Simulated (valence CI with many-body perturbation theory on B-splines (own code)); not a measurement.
**Ra LXXXIV: magnetic and hyperfine properties of the levels**

Calculated by relativistic CI+MBPT: three valence electrons over a frozen Dirac-Fock core [He], radial functions for each j: 11 s, 11 p, 10 d, 8 f, 5 g, 2 h, with the one-electron correlation potential Σ1, the two-electron term Σ2, the three-electron term Σ3, Breit, model QED; selected CI, second order for the rest, scaled by the run's own slope (own B-spline code, finite nucleus).

No measured spectrum was set against this ion. As an estimate, large intervals hold to a few tenths of a per cent, small ones and those within an open d or f shell to about a per cent.

A/g_I is the dipole constant over the nuclear g factor μ/I (μ in nuclear magnetons, uniformly magnetised nucleus), B/Q the quadrupole constant per barn. Both hold the static response of the core; the bare values leave it out. Large factors of s and p1/2 electrons are usually good to 5 to 10 %; those of open d and f shells near neutrality can be off by tens of per cent, and small factors of p3/2, d and f electrons come from cancelling terms and can be off by a factor of two or in sign, in half-filled shells by more. B is blank for J = 1/2, where it vanishes, and for nearly pure S terms. Energies count from the lowest level.

Levels are named by their leading jj configuration (3d3/2^4 stands for four electrons in 3d with j = 3/2), which in mixed levels can hold well under half, so a name can repeat and another be missing. Letters in brackets count levels of one name in rising energy.

```
                     Level  E (Ry)      g  A/g_I (MHz)  A/g_I bare  B/Q (MHz/b)  B/Q bare
        (2s^2 2p1/2) J=1/2     0.0  0.590     1.88e+07    1.88e+07                       
        (2s 2p1/2^2) J=1/2    27.4  1.968     5.48e+07    5.43e+07                       
        (2s^2 2p3/2) J=3/2   242.0  1.281      1510000     1540000      3100000   3100000
(2s 2p1/2 2p3/2) J=3/2 [a]   261.4  1.595     1.24e+07    1.24e+07      2430000   2430000
    (2s 2p1/2 2p3/2) J=5/2   264.6  1.279     1.57e+07    1.56e+07      2840000   2850000
    (2s 2p1/2 2p3/2) J=1/2   271.7  1.276    -2.21e+07   -2.18e+07                       
(2s 2p1/2 2p3/2) J=3/2 [b]   271.8  0.961       -41600       42600      1470000   1470000
     (2p1/2^2 2p3/2) J=3/2   299.8  1.288      1420000     1490000      3030000   3030000
        (2s 2p3/2^2) J=5/2   504.7  1.403     1.22e+07    1.22e+07       246000    246000
        (2s 2p3/2^2) J=1/2   515.0  1.908     5.53e+07    5.47e+07                       
        (2s 2p3/2^2) J=3/2   515.0  1.152     -9260000    -9100000      -198000   -198000
     (2p1/2 2p3/2^2) J=3/2   537.0  1.419     -2050000    -1960000        98400     98500
     (2p1/2 2p3/2^2) J=5/2   538.5  1.143      4930000     4970000        -7700     -7700
     (2p1/2 2p3/2^2) J=1/2   544.2  0.590     1.89e+07    1.88e+07                       
           (2p3/2^3) J=3/2   783.0  1.274      1460000     1520000     -3130000  -3140000
           (2s^2 3s) J=1/2  1185.9  1.970     1.63e+07    1.62e+07                       
        (2s^2 3p1/2) J=1/2  1194.7  0.644      5760000     5740000                       
   (2s 2p1/2 3s) J=1/2 [a]  1204.3  2.343     3.20e+07    3.17e+07                       
       (2s 2p1/2 3s) J=3/2  1206.7  1.503     3.01e+07    2.99e+07      -152000   -152000
   (2s 2p1/2 3s) J=1/2 [b]  1209.8  0.652     2.82e+07    2.80e+07                       
(2s 2p1/2 3p1/2) J=1/2 [a]  1211.6  0.242     -2710000    -2610000                       
    (2s 2p1/2 3p1/2) J=3/2  1214.0  1.058     2.67e+07    2.65e+07      -147000   -147000
(2s 2p1/2 3p1/2) J=1/2 [b]  1218.8  1.874     5.59e+07    5.54e+07                       
        (2p1/2^2 3s) J=1/2  1236.5  1.973     1.59e+07    1.58e+07                       
     (2p1/2^2 3p1/2) J=1/2  1243.2  0.634      5820000     5800000                       
        (2s^2 3p3/2) J=3/2  1266.1  1.311       470000      481000       985000    986000
        (2s^2 3d3/2) J=3/2  1271.3  0.777       293000      293000       190000    192000
(2s 2p1/2 3p3/2) J=3/2 [a]  1284.4  1.377      2320000     2310000       971000    972000
    (2s 2p1/2 3p3/2) J=5/2  1286.7  1.283     1.37e+07    1.36e+07       780000    781000
(2s 2p1/2 3p3/2) J=3/2 [b]  1287.5  1.231      8380000     8330000       316000    317000
    (2s 2p1/2 3p3/2) J=1/2  1287.8  1.337    -2.39e+07   -2.37e+07                       
(2s 2p1/2 3d3/2) J=3/2 [a]  1288.6  0.576     -4410000    -4350000       186000    187000
        (2s^2 3d5/2) J=5/2  1289.6  1.190      1570000     1560000       263000    264000
    (2s 2p1/2 3d3/2) J=5/2  1291.2  0.979     1.50e+07    1.49e+07        50400     51300
(2s 2p1/2 3d3/2) J=3/2 [b]  1292.7  1.118     1.47e+07    1.46e+07       150000    151000
    (2s 2p1/2 3d3/2) J=1/2  1293.0  0.446    -2.43e+07   -2.41e+07                       
(2s 2p1/2 3d5/2) J=5/2 [a]  1307.2  1.287      3240000     3200000       205000    206000
    (2s 2p1/2 3d5/2) J=7/2  1309.8  1.205     1.07e+07    1.06e+07        46700     47800
    (2s 2p1/2 3d5/2) J=3/2  1310.7  1.139    -1.37e+07   -1.36e+07       151000    152000
(2s 2p1/2 3d5/2) J=5/2 [b]  1310.8  1.074      1260000     1260000       283000    284000
```

Timing: a run of the calculation behind this needed 1.7 min of wall time on one thread of Arm Neoverse V2. The host was shared, so the time is rough.
